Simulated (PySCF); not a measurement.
A mixed set of molecules.

All values: B3LYP/def2-SVPD (PySCF) at PBE0-D3(BJ)/def2-SVP geometries, gas phase, one conformer each. Core orbitals are frozen in the response; Δα² is half the sum of the squared differences of the principal polarisabilities. The calculation is non-relativistic, for germanium too.

**Question.** Rank by HOMO energy, highest first.
A. `ClCC1COC1`
B. `F[CH](F)[GeH]1[O]CC[O]1`
C. `Cl[C@@H]1CCOC1`
D. `CC#CC=C=O`

**Answer.** D (-6.13 eV), A (-7.30 eV), C (-7.59 eV), B (-7.79 eV).

**Question.** Rank by dipole moment, highest first.
A. `[Cl:1][C@@H:2]1[CH2:3][CH2:4][O:5][CH2:6]1` with Cl1–C2–C3–C4 -105°, C2–C3–C4–O5 -35°, C3–C4–O5–C6 44°, C4–O5–C6–C2 -35°
B. `[F:1][CH:2]([F:3])[GeH:4]1[O:5][CH2:6][CH2:7][O:8]1` with F1–C2–Ge4–O5 90°, C2–Ge4–O5–C6 94°, Ge4–O5–C6–C7 33°, O5–C6–C7–O8 -40°, C6–C7–O8–Ge4 27°
C. `[Cl:1][CH2:2][C@H:3]1[CH2:4][CH2:5][O:6]1` with Cl1–C2–C3–C4 71°

**Answer.** B (1.68 D), C (1.51 D), A (1.32 D).

All values together:

| SMILES | formula | μ (D) | HOMO (eV) | LUMO (eV) | α (Å³) | Δα (Å³) | electrons | α per electron (Å³) | ΔSCF removal energy (eV) |
| --- | --- | --- | --- | --- | --- | --- | --- | --- | --- |
| Cl[C@@H]1CCOC1 | C4H7ClO | 1.32 | -7.59 | 0.08 | 9.55 | 2.02 | 56 | 0.171 | – |
| ClC[C@H]1CCO1 | C4H7ClO | 1.51 | -7.37 | 0.06 | 9.65 | 3.10 | 56 | 0.172 | – |
| CC#CC=C=O | C5H4O | 1.41 | -6.13 | -1.60 | 9.95 | 9.12 | 42 | 0.237 | 8.37 |
| F[CH](F)[GeH]1[O]CC[O]1 | C3H6F2GeO2 | 1.68 | -7.79 | -0.59 | 10.59 | 2.76 | 90 | 0.118 | – |
| ClCC1COC1 | C4H7ClO | 1.70 | -7.30 | -0.03 | 9.67 | 2.83 | 56 | 0.173 | – |

Conformers: `[Cl:1][C@@H:2]1[CH2:3][CH2:4][O:5][CH2:6]1` with Cl1–C2–C3–C4 -105°, C2–C3–C4–O5 -35°, C3–C4–O5–C6 44°, C4–O5–C6–C2 -35°; `[Cl:1][CH2:2][C@H:3]1[CH2:4][CH2:5][O:6]1` with Cl1–C2–C3–C4 71°; `[F:1][CH:2]([F:3])[GeH:4]1[O:5][CH2:6][CH2:7][O:8]1` with F1–C2–Ge4–O5 90°, C2–Ge4–O5–C6 94°, Ge4–O5–C6–C7 33°, O5–C6–C7–O8 -40°, C6–C7–O8–Ge4 27°; `[Cl:1][CH2:2][CH:3]1[CH2:4][O:5][CH2:6]1` with Cl1–C2–C3–C4 -166°.

A dash marks a removal energy that wasn't run or isn't settled.

Time and hardware: 5 timed runs behind this (TDDFT B3LYP/def2-SVPD; inputs of 10 to 14 atoms) took 22 s to 9.3 min of wall time each (median 38 s), on one thread of Arm Neoverse N1 or Intel Xeon Platinum 8488C (where recorded). Some hosts were shared with other jobs.
